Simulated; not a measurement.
The aim was a calculation of F$_{3}$Te, charge +1, singlet, at a GFN2-xTB geometry (core potentials on Te) with WB97X/def2-SV(P).

Input for the program:
Input:
```yaml
crystal:
  periodic: [false, false, false]
  atoms:
    - {symbol: Te, position_ang: [-0.06651998, 0.12188136, 0.33078461]}
    - {symbol: F, position_ang: [-1.16789324, -1.07688202, -0.58739142]}
    - {symbol: F, position_ang: [0.08902262, 1.21325728, -1.17845659]}
    - {symbol: F, position_ang: [1.46320830, -0.84057864, -0.14535195]}
basis:
  gaussian:
    orbitals: def2-SV_P_.json
hamiltonian:
  xc: {name: wB97X}
total_charge: 1
scf: {max_iter: 200}
```
The basis file holds def2-SV(P) in the JSON format of the Basis Set Exchange.

What the program printed (banner, timings and long lists left out):

```
Error: invalid value for `basis.gaussian`: such a run doesn't read scf.max_iter; remove what it names
```

**Question.** What went wrong, and how is it mended?

**Answer.** A plane-wave key was typed in a Gaussian-basis run. The program stops before any SCF cycle: `Error: invalid value for 'basis.gaussian': such a run doesn't read scf.max_iter; remove what it names`. Mend: drop it.
```diff
 total_charge: 1
-scf: {max_iter: 200}
```
The mended run converges to -566.92991 Eh.
